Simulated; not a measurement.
Reaction (ligand exchange at the Si–O bond): `NBO[SiH3]` + `CCSS` → `CCSS[SiH3]` + `NBO`

Computed with an electronic-structure code on PBE0-D4/def2-TZVP structures; ΔE is electronic, products minus reactants. CCSD(T)/CBS adds triple-zeta CCSD(T) − MP2 to the extrapolated MP2 energy (def2 sets, frozen cores). This one scheme is used for every species. Functionals use def2-TZVPP. Each species was taken in one conformer, which may not be the lowest.

| level | ΔE (kJ/mol) |
| --- | --- |
| r2SCAN-D4 | 27.7 |
| ωB97X-V | 32.2 |
| revPBE | 20.5 |
| PBE0 | 23.8 |
| BHLYP | 45.0 |
| RPA@PBE/def2-TZVPP | 36.3 |
| HF/def2-TZVPP | 55.1 |
| MP2/def2-TZVPP | 28.7 |

What does CCSD(T)/CBS give? (An estimate is asked.)

The program gave: +29.7 kJ/mol. The listed levels differ from it by -2.0, 2.5, -9.2, -5.9, 15.3, 6.6, 25.4, -1.0 kJ/mol.

Largest T1 diagnostic among the species: 0.012.

In def2-TZVPP, CCSD(T) changes the Hartree–Fock value by −22.5 kJ/mol (the triples alone add −4.5 kJ/mol) and MP2 changes it by −26.5 kJ/mol. Leaving LDA and LC-ωPBE aside and taking each functional with its dispersion term where it has one, the values, not all of them listed here, spread over 25.8 kJ/mol, from revPBE-D4 to CAM-B3LYP-D4. From BLYP to BHLYP (50 % exact exchange), in def2-TZVPP and without D4, ΔE moves by +8.1 kJ/mol.

CCSD(T)/CBS has its own doubt, a few kJ/mol and more with outer-core shells, so smaller differences from it don't rank the levels.

Wall-clock times of runs on species here (7 to 13 atoms): revPBE-D4/def2-TZVPP single point (4 runs), 1.8 to 7 s each; PBE0-D4/def2-TZVP vibrational analysis (4 runs), 62 s to 9.5 min each. They ran on 2 to 4 threads of various AMD EPYC, Arm Neoverse and Intel Xeon processors (where recorded). Some hosts were shared, and the program was a development build.
